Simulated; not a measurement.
The numbers below are computed, except where a source is named.
Exchange energies: the exact (Fock) value of the Kohn-Sham orbitals and density-functional approximations, as 100 (|E| - |E exact|)/|E exact|, negative where the magnitude is too small. Species: Se4+ [Ar] 3d10 4s2; Se+ [Ar] 3d10 4s2 4p3; Lu2+ [Xe] 4f14 6s1. Level of theory: non-relativistic Kohn-Sham, PBE, spin-polarised, spherical densities, point nucleus (a radial shooting solver on a logarithmic mesh with Libxc functionals). Every spin shell is full or empty, so the densities are truly spherical. Functionals are evaluated on that one density, not self-consistently.

functional           Se4+       Se+      Lu2+
exact (hartree)  -84.0822  -85.2109  -282.129
LDA                 -5.62     -5.59     -3.82
B88                 +0.17     +0.14     +0.30
PBEsol              -2.49     -2.50     -1.67
revPBE              -0.10     -0.14     -0.03
RPBE                -0.03     -0.06     +0.01
PW91                +0.12     +0.10     +0.27
PW86                +0.19     +0.15     -0.11
OPTX                +0.94     +0.91     +1.97
SOGGA               -2.51     -2.52     -1.68
APBE                +0.55     +0.52     +0.50
revTPSS             -0.70     -0.72     -0.70
r2SCAN              +0.03     +0.04     +0.01
Tao-Mo              -0.56     -0.57     -0.62

Time and hardware: 3 timed runs behind this took 0.19 to 0.32 s of wall time each, on one thread (processor not recorded).
